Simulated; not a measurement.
Problem. Bk9+, configuration [Xe] 4f14 5d10 5f6 6s1 6p2 6f1 (not the ground configuration). All-electron calculation, Dirac Kohn-Sham, BLYP, spin-unpolarised, spherical densities, point nucleus; open shells fill j = l - 1/2 first. Program: a radial shooting solver on a logarithmic mesh with Libxc functionals.

Spin-orbit splittings of the eigenvalues, e(l+1/2) - e(l-1/2), with zeta = 2 splitting/(2l+1) and mean radii in bohr:

shell  occ.  splitting (eV)  zeta (eV)  <r> j=l-1/2  <r> j=l+1/2
2p        6            5004       3336      0.04175      0.05270
3p        6            1169      779.5       0.1270       0.1467
3d       10           229.4      91.76       0.1260       0.1317
4p        6           313.1      208.7       0.2908       0.3287
4d       10               ?          ?       0.3233       0.3343
4f       14           15.35      4.386       0.3187       0.3240
5p        6           79.51      53.00       0.6198       0.6980
5d       10           12.07      4.830       0.7629       0.7882
5f        6           2.025     0.5785       0.9968        1.012
6p        2           18.20      12.14        1.314        1.464
6f        1          0.4795     0.1370        2.322        2.342

Estimate the 4d splitting.

Solution. 56.39 eV (zeta = 22.56 eV).

Timing: the calculation behind this took 0.22 s (wall time) on one thread (processor not recorded).
